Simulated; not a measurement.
Reactions of C7H14, SMILES `C=C(C)C(C)(C)C`.

Gas-phase electronic energies from the program, PBE0-D4/def2-TZVP geometries. CBS: MP2 limit from def2 TZ/QZ plus the TZ coupled-cluster correction, frozen cores. This one scheme is used for every species. Triplets are unrestricted, without spin–orbit coupling. For Ge outer-core shells are correlated without core-valence functions, which leaves a few kJ/mol of doubt a bond. Scalar relativity is left out up to krypton. One conformer a species, not always the lowest.

Problem. Order these by ΔE at CCSD(T)/CBS, lowest first. (Best estimate.)
A. `C=C(C)C(C)(C)C` → `C=CCCCCC`
B. `C=C(C)C(C)(C)C` → `C=C(CC)C(C)C`
C. `C=C(C)C(C)(C)C` + `[AlH2][CH2][GeH3]` → `[CH3][GeH2][CH2][AlH2]` + `C=C(C)C(C)C`
D. `C=C(C)C(C)(C)C` + `CCN[SiH3]` → `CCN([SiH3])C(C)(C)C` + `C=CC`
E. `C=C(C)C(C)(C)C` → `CC(C)=CC(C)C`
F. `C=C(C)C(C)(C)C` → `C=C(C)C(C)C` + `[CH2]` (triplet)
G. `C=C(C)C(C)(C)C` → `C=CC` + `C=C(C)C`

Solution. C (-0.28 eV), E (-0.03 eV), B (+0.07 eV), A (+0.24 eV), D (+0.36 eV), G (+1.05 eV), F (+4.56 eV).

Largest T1 diagnostic: 0.011, for `[CH2]` (triplet).

Wall-clock times of runs on species here: PBE0-D4/def2-TZVP vibrational analysis (5 runs), 1.9 s to 5 min each. They ran on 2 to 4 threads of various AMD EPYC and Arm Neoverse processors (where recorded). Some shared hosts; development build.
